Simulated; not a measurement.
Reactions of C₂H₈OSi (`OCC[SiH3]`).

Program: an electronic-structure code. Geometries: PBE0-D4/def2-TZVP. ΔE: electronic, gas phase. CCSD(T)/CBS is the MP2 limit (def2-TZVPP, def2-QZVPP) plus CCSD(T) − MP2 in def2-TZVPP, frozen cores. This one scheme is used for every species. Functionals use def2-TZVPP. def2 core potentials past Kr. For I, Mg outer-core shells are correlated without core-valence functions, which leaves a few kJ/mol of doubt a bond. One conformer a species, not always the lowest. Close contacts that the SMILES don't draw, and that count in the energies: O···B 1.68 Å in `BCO`.

| reaction | CCSD(T)/CBS(def2) (kJ/mol) |
| --- | --- |
| `OCC[SiH3]` + `[CH3][AlH][OH]` → `[CH3][AlH][O]C[SiH3]` + CH₃OH | ? |
| `OCC[SiH3]` + `BCO` → `BCOCO` + `C[SiH3]` | -8 |
| `OCC[SiH3]` + `N=C=C(O)F` → `OC(F)=C=N[SiH3]` + `CCO` | -56 |
| `OCC[SiH3]` + HI → `[SiH3]CCI` + H₂O | ? |
| `OCC[SiH3]` + `[OH][AlH][CH2]F` → `F[CH2][AlH][O][SiH3]` + `CCO` | -115 |
| `OCC[SiH3]` + `O=CO` → `O=COCCO` + SiH₄ | ? |
| `OCC[SiH3]` + `O[SiH3]` → `O[SiH2]CC[SiH3]` + H₂O | -83 |
| `OCC[SiH3]` + `C[CH2][Mg][OH]` → `C[CH2][Mg][O][SiH3]` + `CCO` | -133 |
| `OCC[SiH3]` → `CCO` + `[SiH2]` | 228 |
| `OCC[SiH3]` + H₂O → `O[SiH3]` + `CCO` | -89 |

(1) Fill in the missing values. (An estimate is asked.)

Largest T1 diagnostic: 0.016, for `O=CO`.

## Answers

(1) The program gave: `OCC[SiH3]` + `[CH3][AlH][OH]` → `[CH3][AlH][O]C[SiH3]` + CH₃OH: +82.8 kJ/mol; `OCC[SiH3]` + HI → `[SiH3]CCI` + H₂O: -53.2 kJ/mol; `OCC[SiH3]` + `O=CO` → `O=COCCO` + SiH₄: +60.7 kJ/mol.

Wall-clock times of runs on species here (2 to 15 atoms): PBE0-D4/def2-TZVPP single point (23 runs), 0.2 to 4.5 s each on 2 to 4 threads, plus one NVIDIA H100 GPU for one of the runs; PBE0-D4/def2-TZVP vibrational analysis (19 runs), 0.8 s to 3.1 min each on 2 to 4 threads, plus one NVIDIA H100 GPU for one of the runs. They ran on various AMD EPYC and Arm Neoverse processors (where recorded). Some hosts and some GPUs were shared, so the times are rough. The program was a development build.
